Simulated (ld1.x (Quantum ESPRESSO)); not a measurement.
# Configuration tests for barium (Ba) (PAW)

ld1.x (Quantum ESPRESSO) 7.5 input, shortened:

```
&input
   title='Ba', zed=56., rel=1, dft='PZ', iswitch=3,
   config='[Xe] 5d0 6s2 6p0'
 /
 &inputp
   pseudotype=3, lpaw=.true., tm=.true., lloc=-2, rcloc=2.55,
   nlcc=.true., new_core_ps=.true., rcore=2.05,
   which_augfun='BESSEL', rmatch_augfun=2.35
 /
6
5S  1  0   2.00   0.00  2.45  3.05  0.0
6S  2  0   2.00   0.00  2.45  3.05  0.0
5P  2  1   6.00   0.00  2.95  3.45  0.0
6P  3  1   0.00   0.00  2.95  3.45  0.0
5D  3  2   0.00   0.00  2.85  3.90  0.0
5D  3  2   0.00   1.60  2.85  3.90  0.0
 &test
   configts(1)='5s2 5p6 5d0 6s2 6p0'
 /
```

Energies are relative to the spin-unpolarised reference configuration 5s2 5p6 5d0 6s2 6p0; without spin polarisation the order of configurations can differ from experiment. Not all tests gave a result: test run stopped at test 4 of 9 (negative rho).

Its overlap operator is not positive definite in a basis up to 400 Ry (lowest eigenvalue p -0.13), so the file is unfit for use: the generalised eigenproblem breaks down once the basis is large enough, and its test numbers describe a broken file.

```json
{"valence configuration": "5s2 5p6 5d0 6s1 6p0", "charge": "+1", "ΔE all-electron (eV)": "5.543", "error AE − PS (meV)": "+16"}
{"valence configuration": "5s2 5p6 5d0 6s0 6p0", "charge": "+2", "ΔE all-electron (eV)": "15.713", "error AE − PS (meV)": "+54"}
{"valence configuration": "5s2 5p6 5d0 6s1.5 6p0", "charge": "+0.5", "ΔE all-electron (eV)": "2.211", "error AE − PS (meV)": "+2.9"}
```

Levels in the configuration 5s2 5p6 5d0 6s0 6p0:

```csv
level,all-electron (eV),pseudo (eV)
5s,-46.222,-46.084
5p,-31.073,-30.968
```

The ghost test of this file was not conclusive.

The run behind this took 2.1 s of wall time on one thread (processor not recorded).
